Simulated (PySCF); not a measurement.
Species: [W(PH2)(CO)5]-, C₅H₂O₅PW (charge -1 and singlet state).
Bonds: W1–P2, W1–C5, W1–C7, W1–C9, W1–C11, W1–C13, C5–O6, C7–O8, C9–O10, C11–O12, C13–O14. Hydrogens: H3, H4 on P2.

The calculation used PBE0-D3(BJ)/def2-SVP geometry optimisation, gas phase, def2 core potentials past Kr (PySCF).

(1) List the bond lengths and angles at this level.

Answers

(1) 
```csv
bond,length (Å)
W1–P2,2.678
W1–C5,1.994
W1–C7 and 3 like bonds,2.050
"P2–H3, P2–H4",1.437
C5–O6,1.163
C7–O8 and 3 like bonds,1.153
```

Bonds in one row agree within 0.01 Å and their mean is given. A selection of angles:
```csv
angle,degrees
P2–W1–C5,178.8
P2–W1–C7,86.6
P2–W1–C11,83.8
C5–W1–C7,93.5
C5–W1–C11,95.0
C7–W1–C9,173.1
C7–W1–C11,89.9
C11–W1–C13,172.0
W1–P2–H3,99.6
H3–P2–H4,91.5
W1–C5–O6,179.1
W1–C7–O8,178.2
W1–C13–O14,178.9
```

The 5 C–W bonds span 1.994 Å (W1–C5) to 2.051 Å (W1–C11), a spread of 0.057 Å. P2 (phosphorus bonded to W and 2 H) is pyramidal (angles 99.6°, 99.6° and 91.5°, sum 290.7°, 0.85 Å off the plane of its three neighbours). W1 (tungsten bonded to 5 C and P) is distorted octahedral (the three widest angles are 178.8°, 173.1° and 172.0°, the others run from 83.8° to 95.0°).

Point group: Cs (every atom within 0.08 Å of its image). Stationary, but not proved a minimum. The geometry's basis has no diffuse functions, a weakness for an anion.

Cost: the PBE0-D3(BJ)/def2-SVP geometry optimisation behind this (14 atoms in its input) took 2 min of wall time on one thread of AMD EPYC 9R45, with a peak memory of 1.2 GiB. The host was shared with other jobs.
